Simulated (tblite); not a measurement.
C6H11F2NSi.
Z-matrix (Å and degrees, GFN2-xTB geometry), rows numbered from 1:
```
C 
C   1  1.3287
C   2  1.4628  1  125.12
C   3  1.5003  2  118.14  1    -0.11
N   3  1.2726  2  125.97  1  -179.90
C   5  1.4192  3  125.65  2     0.75
Si  6  1.9298  5  108.25  3    90.10
C   6  1.5139  5  106.98  3  -152.59
F   8  1.3626  6  111.71  5  -155.82
F   8  1.3572  6  111.84  5    86.55
H   1  1.0763  2  122.72  3    -0.21
H   1  1.0775  2  121.28  3   179.80
H   2  1.0820  1  118.79  3  -179.56
H   4  1.0855  3  109.07  2  -178.77
H   4  1.0883  3  110.27  2    61.40
H   4  1.0882  3  110.38  2   -58.64
H   6  1.0988  5  114.92  3   -33.15
H   7  1.4594  6  107.58  5    62.69
H   7  1.4644  6  105.16  5   -55.61
H   7  1.4588  6  108.43  5  -175.19
H   8  1.0981  6  111.84  5   -34.47
```

Level: GFN2-xTB in tblite, geometry and Hessian alike; calculated harmonic values, unscaled, isolated species. This tight-binding method is rough: wavenumbers can miss measured ones by several per cent, in bad cases by 10 to 20. Modes of hydrogen on silicon can be 10 to 20 % off. One conformer, not necessarily the lowest.

Harmonic wavenumbers (cm⁻¹): 27.9, 44.7, 63.9, 96.0, 112.2, 135.5, 165.4, 197.8, 265.1, 302.0, 324.2, 363.7, 371.9, 395.1, 474.1, 543.7, 553.5, 570.3, 605.0, 678.0, 749.7, 760.7, 768.7, 784.0, 820.2, 901.2, 975.0, 1003.7, 1006.0, 1011.9, 1027.5, 1034.5, 1100.7, 1114.5, 1157.9, 1221.6, 1260.3, 1264.5, 1299.8, 1336.0, 1381.0, 1408.3, 1470.1, 1472.6, 1654.0, 1677.4, 2269.6, 2310.1, 2317.6, 2859.8, 2928.8, 3017.9, 3024.6, 3066.1, 3067.8, 3103.7, 3132.7.

A = 1667, B = 632.3, C = 544.9 MHz; mass 163.063 u (most abundant isotopes); point group C1, symmetry number 1.

Task: Zero-point energy?

Result: Half the sum of the wavenumbers: 33525 cm⁻¹ = 401.05 kJ/mol.

Task: Entropy at 273.15 K, 1 bar (ideal gas, RRHO, classical rotation)?

Result: Translation 170.57, rotation 127.37, vibration 163.42: S = 461.4 J/(mol K).

Task: And Cp and H(273.15 K) − H(0)?

Result: Cp = 187.59 J/(mol K), of which vibrations give 154.34 (their classical limit is 57 R = 473.9); H(273.15 K) − H(0) = 31.46 kJ/mol without the zero-point energy, 22.37 from vibrations.

Task: Which modes carry the vibrational entropy at 273.15 K?

Result: 27.9 cm⁻¹: 24.27; 44.7 cm⁻¹: 20.36; 63.9 cm⁻¹: 17.41; 96.0 cm⁻¹: 14.07; 112.2 cm⁻¹: 12.81; 135.5 cm⁻¹: 11.29 J/(mol K); the other 51 give 63.21 together.

Task: Blend soft modes into free rotors: weight 1/[1 + (100 cm⁻¹/ν̃)⁴] for the oscillator and the rest for a rotor with moment μB/(μ + B), μ = h/(8π²ν), B = 10⁻⁴⁴ kg m². What vibrational entropy results?

Result: 145.43 J/(mol K) in place of 163.42, which changes −T·S at 273.15 K by +4.91 kJ/mol.

Hindered rotation and anharmonicity are outside this model. Other conformers, if any are populated, would add a mixing term that is left out. The structure is chiral; the term R ln 2 for an equal mix with its mirror image is left out.

Cost: the GFN2-xTB harmonic vibrations run behind this (21 atoms in its input) needed 0.85 s of wall time on one thread of Arm Neoverse V2, with a peak memory of 0.18 GiB. The host was shared, so the time is rough.
